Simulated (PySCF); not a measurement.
Calculations on `CCC[Se]CC`, in the order of a workflow; each names the level of the geometry that it ran on. Settings lines and outputs come from a driver script.

C₅H₁₂Se.
Bonds: C1–C2, C2–C3, C3–Se4, Se4–C5, C5–C6. Hydrogens: H7, H8, H9 on C1; H10, H11 on C2; H12, H13 on C3; H14, H15 on C5; H16, H17, H18 on C6.

Step 1: PBE0-D3(BJ)/def2-SVP geometry optimisation, gas phase (PySCF 2.14.0) (from the GFN2-xTB geometry)
```json
{"job": {"xc": "PBE0", "basis": "def2-SVP", "d3": "d3bj", "grid": 1, "shake": 0.01, "kind": "geom"}, "charge": 0, "multiplicity": 1}
```
```
step   0  E = -2598.35518037  max force = 0.016146
step   1  E = -2598.35840710  max force = 0.004219
step   2  E = -2598.35890581  max force = 0.001705
step   3  E = -2598.35902349  max force = 0.000775
step   4  E = -2598.35908369  max force = 0.000831
step   5  E = -2598.35914421  max force = 0.000877
step   6  E = -2598.35916563  max force = 0.000509
step   7  E = -2598.35917028  max force = 0.000191
optimisation converged
```

Final energy -2598.35917 Eh after 7 steps; dipole 1.47 D. Energies in Eh; «max force» is the largest Cartesian gradient component in Eh/bohr.

Hardware: AMD EPYC, one thread, shared host with 64 logical CPUs at a one-minute load of 61. Cost: 3.4 min wall, 0.65 GiB resident at most.

Step 2: TDDFT wB97X-D/def2-SVPD, vertical, gas phase, core orbitals frozen in the response (PySCF 2.14.0, density-fitted response routines) (on the PBE0-D3(BJ)/def2-SVP geometry)
```json
{"job": {"kind": "uv", "xc": "wB97X-D", "basis": "def2-SVPD", "dynamic": true, "nstates": 6, "ntriplets": 0}, "charge": 0, "multiplicity": 1}
```
```
...
Static polarisability (au): isotropic 92.729, principal 77.955 83.872 116.360
Singlet excitations
state   eV       nm        f      main configurations
  1   4.6681    265.6   0.00031   H->L 0.83, H->L+4 0.13
  2   5.8660    211.4   0.01736   H->L+1 0.63, H->L+2 0.26
  3   5.8892    210.5   0.04183   H->L+2 0.62, H->L+1 0.29
  4   6.4792    191.4   0.03971   H->L+3 0.96
  5   7.0543    175.8   0.02719   H->L+4 0.31, H->L+8 0.28, H->L+7 0.11
  6   7.2093    172.0   0.01284   H->L+4 0.38, H->L+8 0.20, H->L+5 0.14
```

HOMO -7.73 eV, LUMO 1.79 eV; lowest singlet 4.67 eV; mean polarisability 92.7 au.

Hardware: one thread of an AMD EPYC, no GPU, shared host with 64 logical CPUs at a one-minute load of 61. Cost: 1.8 min, 1.1 GiB resident at most.

Step 3: core-valence-separated TDA BHandHLYP/aug-pcX-1 H:pcseg-1 Se:def2-SVPD, K edges, non-relativistic, gas phase (PySCF 2.14.0, density-fitted response routines) (on the PBE0-D3(BJ)/def2-SVP geometry)
```json
{"job": {"kind": "xas", "xc": "BHandHLYP", "basis": {"default": "aug-pcX-1", "H": "pcseg-1", "Se": "def2-SVPD"}}, "charge": 0, "multiplicity": 1}
```
```
...
C K edge
   eV          f      from atoms
  284.910   0.05212   C2
  284.961   0.05047   C4
  285.264   0.00863   C0
  285.340   0.00695   C5
  285.533   0.01411   C1
  285.972   0.02616   C0
  286.117   0.02465   C0
  286.155   0.01550   C2
  286.191   0.00256   C4 C5
  286.198   0.04305   C5 C4
  286.238   0.03118   C1
  286.283   0.00086   C0
  286.367   0.02705   C5
  286.468   0.00022   C5
  286.687   0.00240   C1
  286.766   0.03092   C2
  286.794   0.00249   C1
  286.835   0.03387   C4
  286.901   0.00284   C0
  286.916   0.00651   C5
...
```

Lowest C 1s excitation 284.9 eV; the energies are raw, with no shift to experiment and no relativistic term. The log counts atoms from 0, this text from 1.

On one thread, AMD EPYC (x86_64), shared host with 64 logical CPUs at a one-minute load of 61, this took 50 s wall and 1.3 GiB of memory at its peak.

Geometry of the electronic-property runs (PBE0-D3(BJ)/def2-SVP):
```
atom  x, y, z in Å
C1    -2.742    0.697    0.397
C2    -2.207   -0.619   -0.146
C3    -0.707   -0.805    0.019
Se4    0.313    0.493   -1.033
C5     2.083   -0.151   -0.514
C6     3.170    0.658   -1.193
H7    -3.832    0.768    0.264
H8    -2.528    0.799    1.473
H9    -2.285    1.561   -0.110
H10   -2.470   -0.723   -1.213
H11   -2.706   -1.458    0.370
H12   -0.413   -0.692    1.076
H13   -0.403   -1.809   -0.314
H14    2.151   -1.215   -0.790
H15    2.161   -0.079    0.582
H16    4.166    0.287   -0.903
H17    3.094    0.593   -2.289
H18    3.113    1.722   -0.913
```

One conformer stands for the species.

wB97X-D is run here without its empirical dispersion term; that term would change no orbital, density or response property at a fixed geometry.
